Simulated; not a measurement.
Program: an electronic-structure code.

The input (input.yaml):

```yaml
crystal:
  periodic: [false, false, false]
  atoms:
    - { symbol: Cl, position_ang: [-1.90387, -1.120195, 0.485229] }
    - { symbol: Si, position_ang: [-0.575029, -0.070709, -0.739915] }
    - { symbol: Sb, position_ang: [1.599841, 0.690473, 0.451223] }
    - { symbol: H, position_ang: [-0.227884, -0.963176, -1.88924] }
    - { symbol: H, position_ang: [-1.302553, 1.126743, -1.264046] }
    - { symbol: H, position_ang: [0.658062, 1.222455, 1.80376] }
    - { symbol: H, position_ang: [1.751434, -0.885592, 1.15299] }
basis:
  gaussian: { orbitals: def2-mTZVP }
hamiltonian:
  xc: pbe
  dispersion: d4
neb:
  order_check: false
  images: 0
  f_tol: 0.05
  max_iterations: 3
  final_atoms:
    - { symbol: Cl, position_ang: [-2.44137007, -0.91830161, 0.21733747] }
    - { symbol: Si, position_ang: [-0.62065429, -0.26520246, -0.5868595] }
    - { symbol: Sb, position_ang: [1.20686174, -0.35040592, 1.25508952] }
    - { symbol: H, position_ang: [-0.26233653, -1.19760859, -1.70089228] }
    - { symbol: H, position_ang: [-0.84928954, 1.10107832, -1.14781581] }
    - { symbol: H, position_ang: [0.68399717, 1.20019714, 1.82783131] }
    - { symbol: H, position_ang: [2.28279253, 0.43024212, 0.13531029] }
  initial_path:
    images:
      - { positions_ang: [[-1.90387, -1.120195, 0.485229], [-0.575029, -0.070709, -0.739915], [1.599841, 0.690473, 0.451223], [-0.227884, -0.963176, -1.88924], [-1.302553, 1.126743, -1.264046], [0.658062, 1.222455, 1.80376], [1.751434, -0.885592, 1.15299]] }
      - { positions_ang: [[-1.96023838, -1.13048873, 0.42711416], [-0.57999275, -0.08941446, -0.68900857], [1.50479033, 0.58252376, 0.64263338], [-0.2001702, -0.95222196, -1.83321389], [-1.26159934, 1.11773664, -1.21396145], [0.63326329, 1.41998486, 1.70024954], [1.86394804, -0.94812111, 0.96618785]] }
      - { positions_ang: [[-2.01660676, -1.14078246, 0.36899931], [-0.58495649, -0.10811991, -0.63810215], [1.40973966, 0.47457451, 0.83404376], [-0.17245639, -0.94126793, -1.77718778], [-1.22064567, 1.10873028, -1.16387691], [0.60846458, 1.61751472, 1.59673907], [1.97646208, -1.01065021, 0.7793857]] }
      - { positions_ang: [[-2.07297514, -1.1510762, 0.31088447], [-0.58992024, -0.12682537, -0.58719572], [1.31468899, 0.36662527, 1.02545413], [-0.14474259, -0.93031389, -1.72116167], [-1.17969201, 1.09972392, -1.11379236], [0.58366588, 1.81504458, 1.49322861], [2.08897612, -1.07317932, 0.59258355]] }
      - { positions_ang: [[-2.19577345, -1.07348467, 0.27970214], [-0.60016492, -0.17295107, -0.58708365], [1.27874657, 0.12761487, 1.10199926], [-0.18394057, -1.01941212, -1.71440521], [-1.06955786, 1.10017539, -1.12513351], [0.61710964, 1.61009543, 1.60476284], [2.15358159, -0.57203884, 0.44015913]] }
      - { positions_ang: [[-2.31857176, -0.99589314, 0.2485198], [-0.61040961, -0.21907676, -0.58697157], [1.24280415, -0.11139552, 1.17854439], [-0.22313855, -1.10851035, -1.70764875], [-0.9594237, 1.10062685, -1.13647466], [0.65055341, 1.40514629, 1.71629708], [2.21818706, -0.07089836, 0.28773471]] }
      - { positions_ang: [[-2.44137007, -0.91830161, 0.21733747], [-0.62065429, -0.26520246, -0.5868595], [1.20686174, -0.35040592, 1.25508952], [-0.26233653, -1.19760859, -1.70089228], [-0.84928954, 1.10107832, -1.14781581], [0.68399717, 1.20019714, 1.82783131], [2.28279253, 0.43024212, 0.13531029]] }
```

Command:

```bash
$ dft run input.yaml --threads 2 --pin off --max-ram 3072MiB --backend cpu --events-out ev --progress --plain --runs-dir out
```

Q: What does the program answer?

A: The input was rejected before any iteration.

```
Error: 2 input errors — fix all and re-run
  1. invalid value for `neb.images`: must be ≥ 1; got 0
  2. invalid value for `neb.initial_path`: its number of entries is 7 where neb.images is 0 — a listed band holds both endpoints and every movable image in path order, neb.images + 2 = 2 entries, and is never re-spaced: set neb.images to 5, or list 2 entries
```

Timing: the PBE-D4/def2-mTZVP path search behind this (7 atoms in its input) lasted 0.03 s of wall time on 2 threads of Arm Neoverse V1. The host was shared, and the program was a development build.
